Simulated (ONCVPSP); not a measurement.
# Pseudopotentials across the periodic table

Generated with ld1.x 7.5 (TM, RRKJ, ultrasoft, PAW), atompaw 4.2 or ONCVPSP 4.0.1. The cutoff is in Ry: for ld1.x and atompaw files where the sum of valence levels is converged to 10 mRy in a Bessel basis, for ONCV files where the hardest occupied wave has 1 mHa per electron of residual kinetic energy. The error is the largest all-electron minus pseudo excitation energy over each file’s own four to seven test configurations (ionisations up to +4, promotions, holes and added fractions of an electron), all of which were solved. The labels leave out finer settings (local radius, basis sizes, second energies), which also bear on the numbers. Spin-polarised tests are not counted. The rows are a selection from randomly drawn settings: files with unsolved tests, undetermined cutoffs or missed reference levels are left out.

A true bound ghost makes a file unfit for plane-wave use even where its test errors are small: the radial tests pick states by their node count and pass the ghost by.

```tsv
element	potential	cutoff (Ry)	largest error (meV)	bound ghosts
Be	ONCV, Wu-Cohen, non-relativistic, rc 0.65/0.55/0.70 (spd), local smoothed, core correction no, reference 1s2 2s2, qcut 21.5/13.6/15.2, projectors 2/1/2	311	+1.3	none
Be	ONCV, LDA (Perdew-Zunger), fully relativistic, rc 1.40/1.10/1.35 (spd), local smoothed, core correction yes, reference 2s2, qcut 5.3/6.8/6.2, projectors 2/2/2	31	+16	s
Ne	ONCV, PBE, non-relativistic, rc 0.45/1.30 (sp), local smoothed, core correction yes, reference 2s2 2p4.5, qcut 15.7/10.6, projectors 2/2	1049	+1739	s
Pd	ONCV, PW91, scalar-relativistic, rc 1.55/1.10/2.00 (spd), local smoothed, core correction yes, reference 4s2 4p6 4d8, qcut 8.1/7.3/9.5, projectors 2/2/2	147	+4.1	none
Cd	ONCV, PBEsol, scalar-relativistic, rc 1.65/1.35/1.70/1.80 (spdf), local smoothed, core correction no, reference 4s2 4p6 4d10 5s0.5, qcut 8.2/9.3/9.2/7.1, projectors 2/3/2/1	61	+25	none
Hg	ONCV, PBE, scalar-relativistic, rc 2.25/1.60/2.10 (spd), local p, core correction yes, reference 5p6 5d10 6s2, qcut 3.1/10.9/8.1, projectors 3/0/1	69	+228	none
Lr	ONCV, LDA (Perdew-Wang 92), fully relativistic, rc 1.95/2.40/2.50/1.30 (spdf), local smoothed, core correction yes, reference 5f14 6s2 6p6 7s2 7p0.5, qcut 8.1/5.2/4.3/12.2, projectors 2/2/3/2	126	-29	s
```

(1) Fill in the row for S: ONCV, PW91, scalar-relativistic, rc 1.40/1.20/1.40 (spd), local smoothed, core correction no, reference 3s2 3p2, qcut 6/8.2/6.9, projectors 2/3/2.

(2) Fill in the row for Pt: ONCV, LDA (Perdew-Wang 92), scalar-relativistic, rc 1.45/1.80/2.30 (spd), local smoothed, core correction yes, reference 5s2 5p6 5d8 6s2, qcut 8.4/8.1/6.3, projectors 2/2/2.

## Answers

(1) cutoff 28 Ry, largest error +11 meV, bound ghosts: p.

(2) cutoff 54 Ry, largest error -18 meV, bound ghosts: s.

Timing: 9 timed runs behind this took 2.6 to 16 s of wall time each (median 4.3 s), on one thread (processor not recorded).
